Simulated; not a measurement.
`[F][AlH][CH2][SiH2]S` + CH₃OH → `CO[CH2][AlH][F]` + `[SiH3]S`  (substitution at a C–Si bond)

Gas-phase electronic energies from the program, PBE0-D4/def2-TZVP geometries. CBS: MP2 limit from def2 TZ/QZ plus the TZ coupled-cluster correction, frozen cores. This one scheme is used for every species. Each species was taken in one conformer, which may not be the lowest. Close contacts that the SMILES don't draw, and that count in the energies: S···Al 2.56 Å in `[F][AlH][CH2][SiH2]S`.

```
             level  ΔE (kcal/mol)
SCS-MP2/def2-TZVPP           36.4
     HF/def2-QZVPP           31.2
      HF/CBS(def2)           31.2
     MP2/CBS(def2)           40.5
```

(1) What does CCSD(T)/CBS give? (An estimate is asked.)

Largest T1 diagnostic among the species: 0.012.

Answers

(1) The calculation gave: +38.1 kcal/mol. The listed levels differ from it by -1.7, -6.9, -6.9, 2.4 kcal/mol.

From PBE to PBE0 (25 % exact exchange), in def2-TZVPP and without D4, ΔE moves by +1.9 kcal/mol. The D4 term adds +2.4 kcal/mol with B3LYP and +1.3 kcal/mol with PBE0; it sums over pairs of atoms, weighted by their polarisabilities, and B3LYP, whose exchange is more repulsive, gets the larger term. In def2-TZVPP, CCSD(T) changes the Hartree–Fock value by +5.5 kcal/mol (the triples alone add +0.7 kcal/mol) and MP2 changes it by +7.9 kcal/mol.

B3LYP here is the variant with VWN-RPA as its local correlation; programs differ in this.

CCSD(T)/CBS has its own doubt, a few kJ/mol and more with outer-core shells, so smaller differences from it don't rank the levels.

Wall-clock times of runs on species here (6 to 11 atoms): PBE0-D4/def2-TZVPP single point (4 runs), 1.2 to 2.9 s each on 2 to 4 threads; PBE0-D4/def2-TZVP relaxation (4 runs), 6 to 46 s each on 2 to 4 threads; PBE0-D4/def2-TZVP vibrational analysis (2 runs), 28 to 29 s each on 2 threads; CCSD(T)/def2-QZVPP single point, 87 s on 2 threads. They ran on Arm Neoverse V1 or Intel Xeon Platinum 8488C (where recorded). Some hosts were shared with other jobs. The program was a development build.
